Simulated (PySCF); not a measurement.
Checking a proposed structure

A compound C5H9BO2S gives the data below (simulated from a calculation) and was assigned the structure `CC(=S)[C@@H]1CCOBO1`.

¹³C{¹H} NMR (computed): δ 275.2 (C), 70.9 (CH2, 2C), 60.4 (CH), 47.4 (CH3).

¹H NMR (500 MHz, computed): δ 4.16 (br, 1H), 3.99 (m, 2H), 3.78 (m, 2H), 3.46 (m, 1H), 3.15 (s, 3H).

In vacuum, one conformer, fast rotation and ring inversion assumed for equivalent nuclei, non-relativistic. Geometry from PBE0-D3(BJ)/def2-SVP; GIAO PBE0/pcSseg-1 shieldings; PySCF 2.14.

δ = σ(ref) − σ, references computed at the same level: ¹H (σ = 31.27 ppm) and ¹³C (σ = 184.41 ppm) against TMS.

**Question.** Compare with the shifts computed for the proposed structure, pairing carbons in order of shift.

**Answer.** Atoms are numbered as in `[CH3:1][C:2](=[S:3])[C@@H:4]1[CH2:5][CH2:6][O:7][BH:8][O:9]1`. Each H is labelled by its parent atom.

```tsv
atom	computed for proposal	given list	difference
C2	280.1	275.2	+4.9
C4	85.8	70.9	+14.9
C6	63.1	70.9	-7.8
C1	41.3	60.4	-19.1
C5	38.9	47.4	-8.5
```

The rms difference is 12.2 ppm and the largest -19.1 ppm at C1 (methyl carbon). The proposal also would give 5 carbon signals, not 4. The carbon types in order of shift don't match either: C, CH, CH2, CH3, CH2 for the proposal against C, CH2, CH2, CH, CH3 in the data. The proposal doesn't fit.

**Question.** Which isomer fits?

**Answer.** `B1OCC(C(C)=S)CO1`.

δC 275.2: thiocarbonyl carbon; the small n→π* gap of C=S deshields it strongly. δC 70.9: sp3 CH2 bonded to O; the inductive effect lowers its shielding. δC 60.4: sp3 CH in a ring. δH 3.99, 3.78: hydrogen on an sp3 CH2 bonded to O; its carbon carries O, hence the downfield position.

The data come from this structure; uniqueness wasn't tested.

Hydrogens on boron are broadened and split by ¹¹B (spin 3/2, 80 %) and 10B (spin 3). Shifts are as computed. Against solution values, carbons near 30 ppm lie about +2 ppm off and those near 130 ppm about +5 ppm. Of 1211 compounds with measured shifts, 218 miss one by over three times the rms of a fit or turn the order of signals round; such compounds aren't used in these exercises. Multiplicities follow the n + 1 count of equivalent neighbours, as no J values were calculated; m marks all less simple cases, F and P coupling included.

Time and hardware: of two timed runs behind this (PBE0/pcSseg-1 NMR shielding; inputs of 18 atoms), the shorter needed 76 s of wall time and the longer 91 s, on one thread of Arm Neoverse N1 or Intel Xeon at 2.7 GHz. The hosts were shared, so the times are rough.
